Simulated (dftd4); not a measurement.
CH$_{3}$Te, charge +1, singlet, geometry from GFN2-xTB (a state made from the parent by changing its charge); D4 for r2scan (dftd4).

Input for dftd4:
```
$ dftd4 mol.xyz --func r2scan --charge 1 --json dftd4.json --noedisp --grad

# file mol.xyz
5

C     -1.78585187    -0.11350895     0.03121048
Te     0.32967253     0.01682145    -0.00433466
H     -2.16148071    -0.84754375    -0.69940252
H     -2.16932593    -0.24143550     1.05604311
H     -2.09705358     0.89531761    -0.31850103
```

What the program printed (banner, timings and long lists left out):

```
                    ____  _____ _____     ____  _  _
      -------------|  _ \|  ___|_   _|---|  _ \| || |------------
     |             | | | | |_    | | ___ | | | | || |_           |
     |             | |_| |  _|   | ||___|| |_| |__   _|          |
     |             |____/|_|     |_|     |____/   |_|            |
     |             ===================================           |
     |            E. Caldeweyher, S. Ehlert & S. Grimme          |
     |          Mulliken Center for Theoretical Chemistry        |
     |                    University of Bonn                     |
      -----------------------------------------------------------

Rational (Becke-Johnson) damping: r2scan-D4-ATM
---------------------
  s6         1.0000
  s8         0.6019
  s9         1.0000
  a1         0.5156
  a2         5.7734
 alp        16.0000
--------------------

Dispersion energy:      -4.1608566553560E-04 Eh

Gradient norm:           8.1315979868595E-06 Eh/a0
--------------------------------------------------
     #    Z           dE/dx      dE/dy      dE/dz
--------------------------------------------------
     1    6 C    -4.859E-06  1.234E-06 -4.477E-07
     2   52 Te    4.697E-06  8.253E-08 -7.505E-09
     3    1 H    -5.449E-09 -2.322E-06 -1.256E-06
     4    1 H    -2.188E-08 -1.053E-06  2.421E-06
     5    1 H     1.894E-07  2.059E-06 -7.101E-07
--------------------------------------------------

Virial:
--------------------------------------------------
      component           x          y          z
--------------------------------------------------
          x       1.869E-05  1.531E-06 -4.755E-07
          y       1.531E-06  7.422E-06 -1.993E-07
          z      -4.755E-07 -1.993E-07  6.892E-06
--------------------------------------------------

[Info] Dispersion results written to 'dftd4.txt'
[Info] JSON dump of results written to 'dftd4.json'
```
